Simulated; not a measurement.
`CC(=O)[SiH2][SiH3]` + `OBF` → `FBO[SiH2][SiH3]` + acetaldehyde  (ligand exchange at the Si–C bond)

Isolated molecules relaxed with PBE0-D4/def2-TZVP; ΔE leaves out vibrations. CCSD(T)/CBS is the MP2 limit (def2-TZVPP, def2-QZVPP) plus CCSD(T) − MP2 in def2-TZVPP, frozen cores. This one scheme is used for every species. DFT in def2-TZVPP. B3LYP here is the variant with VWN-RPA as its local correlation; programs differ in this. Each species was taken in one conformer, which may not be the lowest.

```csv
level,ΔE (kJ/mol)
B3LYP-D4,-97.3
PBE,-80.0
r2SCAN,-93.5
PBE0,-89.1
MP2/def2-TZVPP,-99.5
SCS-MP2/def2-QZVPP,-104.5
HF/CBS(def2),-125.4
MP2/CBS(def2),-99.2
```

What does CCSD(T)/CBS give? (An estimate is asked.)

The calculation gave: -97.4 kJ/mol. The listed levels differ from it by 0.1, 17.4, 3.9, 8.3, -2.1, -7.1, -28.0, -1.8 kJ/mol.

Largest T1 diagnostic among the species: 0.015.

From PBE to PBE0 (25 % exact exchange), in def2-TZVPP and without D4, ΔE moves by −9.1 kJ/mol. In def2-TZVPP, CCSD(T) changes the Hartree–Fock value by +26.2 kJ/mol (the triples alone add +4.9 kJ/mol) and MP2 changes it by +24.3 kJ/mol.

CCSD(T)/CBS has its own doubt, a few kJ/mol and more with outer-core shells, so smaller differences from it don't rank the levels.

Wall-clock times of runs on species here (5 to 13 atoms): PBE0-D4/def2-TZVPP single point (4 runs), 0.75 to 3 s each; CCSD(T)/def2-TZVPP single point (4 runs), 8.5 s to 3.2 min each. They ran on 2 to 4 threads of Arm Neoverse V1 or Arm Neoverse V2 (where recorded). Some hosts were shared, and the program was a development build.
